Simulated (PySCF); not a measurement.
**Finite-field polarisability of Pb⁺ (lead, charge +1)**

[Xe] 4f14 5d10 6s2 6p1, 2P determinant. All numbers are calculated (PySCF 2.14, scalar relativity through the core potential, in aug-cc-pVTZ-PP with ECP60MDF (6s5p4d2f, 55 functions)). Frozen: 5s2 5p6 5d10. Energy changes in a uniform field (μhartree):

```json
{"axis": "x", "F (au)": "0.0028", "HF": "-101.033", "MP2": "-100.565", "CCSD": "-100.273", "CCSD(T)": "-100.315"}
{"axis": "x", "F (au)": "0.0056", "HF": "-404.261", "MP2": "-402.391", "CCSD": "-401.223", "CCSD(T)": "-401.393"}
{"axis": "y", "F (au)": "0.0024", "HF": "-100.761", "MP2": "-100.499", "CCSD": "-100.468", "CCSD(T)": "-100.510"}
{"axis": "y", "F (au)": "0.0048", "HF": "-403.505", "MP2": "-402.447", "CCSD": "-402.313", "CCSD(T)": "-402.484"}
```

By symmetry the remaining axis equals x.

Q: Derive α along x at CCSD(T) from the two fields.

A: With ΔE = −αF²/2 − γF⁴/24, α = −(16 ΔE(F) − ΔE(2F))/(6F²) = 25.59 bohr³.

Q: And the mean polarisability at each level?

A: The components xx, yy, zz at CCSD(T) are 25.59, 34.89, 25.59, the third axis being equal by symmetry to one of the two computed. Means: HF 28.84, MP2 28.73, CCSD 28.68, CCSD(T) 28.69 bohr³.

Spin-orbit coupling, absent here, splits the open shell strongly.
